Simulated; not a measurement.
Reactions of C₄H₈Sn (`[SnH3][CH2]C1=CC1`).

Calculated with an electronic-structure code (gas phase, PBE0-D4/def2-TZVP geometries, no zero-point term in ΔE). CCSD(T)/CBS is the MP2 limit (def2-TZVPP, def2-QZVPP) plus CCSD(T) − MP2 in def2-TZVPP, frozen cores. This one scheme is used for every species, atoms too. Open shells (•) are unrestricted, without spin–orbit coupling. Spin–orbit coupling would lower the free atoms: a little for C; strongly for Sn. def2 core potentials past Kr. For Sn outer-core shells are correlated without core-valence functions, so the limit isn't a true one: a few kJ/mol of doubt a bond, and 10 to 20 or more in all where bonds break to atoms. Each species was taken in one conformer, which may not be the lowest.

Problem. Order these by ΔE at CCSD(T)/CBS, lowest first. (Best estimate.)
A. `[SnH3][CH2]C1=CC1` + `N[SiH3]` → `[SiH3][NH][SnH3]` + `CC1=CC1`
B. `[SnH3][CH2]C1=CC1` → 4 C• + 8 H• + Sn•
C. `[SnH3][CH2]C1=CC1` + `N=C=O` → `O=C=[N][SnH3]` + `CC1=CC1`
D. `[SnH3][CH2]C1=CC1` → `C#C[CH](C)[SnH3]`

Solution. D (-16.7 kcal/mol), C (-14.4 kcal/mol), A (-4.4 kcal/mol), B (+1126.6 kcal/mol).

Largest T1 diagnostic: 0.018, for `N=C=O`.

Wall-clock times of runs on species here: PBE0-D4/def2-TZVP vibrational analysis (5 runs), 15 s to 3.2 min each. They ran on 2 to 4 threads of Arm Neoverse V1 or Arm Neoverse V2 (where recorded). Some shared hosts; development build.
